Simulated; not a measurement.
The same ligand exchange along the group B, Al, Ga.

Calculated with an electronic-structure code (gas phase, PBE0-D4/def2-TZVP geometries, no zero-point term in ΔE). CCSD(T)/CBS adds triple-zeta CCSD(T) − MP2 to the extrapolated MP2 energy (def2 sets, frozen cores). This one scheme is used for every species. Functionals use def2-TZVPP. For Ga, Se outer-core shells are correlated without core-valence functions, which leaves a few kJ/mol of doubt a bond. Scalar relativity is left out up to krypton. One conformer a species, not always the lowest.

| reaction | CCSD(T)/CBS(def2) (eV) |
| --- | --- |
| `CBCC` + H₂Se → `CCB[SeH]` + CH₄ | -0.96 |
| `C[CH2][AlH][CH3]` + H₂Se → `C[CH2][AlH][SeH]` + CH₄ | ? |
| `C[CH2][GaH][CH3]` + H₂Se → `C[CH2][GaH][SeH]` + CH₄ | -1.46 |

Q: Fill in the missing values. (An estimate is asked.)

A: Computed: `C[CH2][AlH][CH3]` + H₂Se → `C[CH2][AlH][SeH]` + CH₄: -1.49 eV.

Largest T1 diagnostic: 0.011, for `CCB[SeH]`.

Wall times of runs on species here: CCSD(T)/def2-TZVPP single point (8 runs), 0.55 s to 5.4 min each. They ran on 2 to 4 threads of various AMD EPYC, Arm Neoverse and Intel Xeon processors (where recorded). Some shared hosts; development build.
